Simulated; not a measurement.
Reaction (formal exchange of groups at a B–O bond): `BCB(C)O` + CH₄ → `BCB(C)C` + H₂O

Gas-phase electronic energies from the program, PBE0-D4/def2-TZVP geometries. CCSD(T)/CBS adds triple-zeta CCSD(T) − MP2 to the extrapolated MP2 energy (def2 sets, frozen cores). This one scheme is used for every species. Functionals use def2-TZVPP. One conformer a species, not always the lowest.

| level | ΔE (kcal/mol) |
| --- | --- |
| PBE-D4 | 33.5 |
| r2SCAN-D4 | 34.7 |
| PBE0-D4 | 33.2 |
| PBE | 34.1 |
| SCS-MP2/def2-TZVPP | 34.5 |
| CCSD/def2-TZVPP | 34.1 |
| CCSD(T)/def2-TZVPP | 34.1 |
| CCSD/CBS(def2) | 32.9 |

Q: What does CCSD(T)/CBS give? (Best estimate.)

A: the program gave: +32.9 kcal/mol. The listed levels differ from it by 0.6, 1.8, 0.3, 1.2, 1.6, 1.2, 1.2, 0.0 kcal/mol.

Largest T1 diagnostic among the species: 0.012.

In def2-TZVPP, CCSD(T) changes the Hartree–Fock value by −2.2 kcal/mol (the triples alone add +0.0 kcal/mol) and MP2 changes it by −2.5 kcal/mol. The D4 term adds −1.1 kcal/mol with B3LYP and −0.6 kcal/mol with PBE0; it sums over pairs of atoms, weighted by their polarisabilities, and B3LYP, whose exchange is more repulsive, gets the larger term.

B3LYP here is the variant with VWN-RPA as its local correlation; programs differ in this.

CCSD(T)/CBS has its own doubt, a few kJ/mol and more with outer-core shells, so smaller differences from it don't rank the levels.

Wall-clock times of runs on species here (3 to 15 atoms): PBE-D4/def2-TZVPP single point (4 runs), 0.25 to 3 s each; PBE0-D4/def2-TZVP vibrational analysis (3 runs), 0.8 s to 2.8 min each; r2SCAN-D4/def2-TZVPP single point (4 runs), 0.45 to 5.5 s each; CCSD(T)/def2-TZVPP single point (4 runs), 0.3 s to 15 min each. They ran on 2 to 4 threads of Arm Neoverse V1 (where recorded). Some hosts were shared with other jobs. The program was a development build.
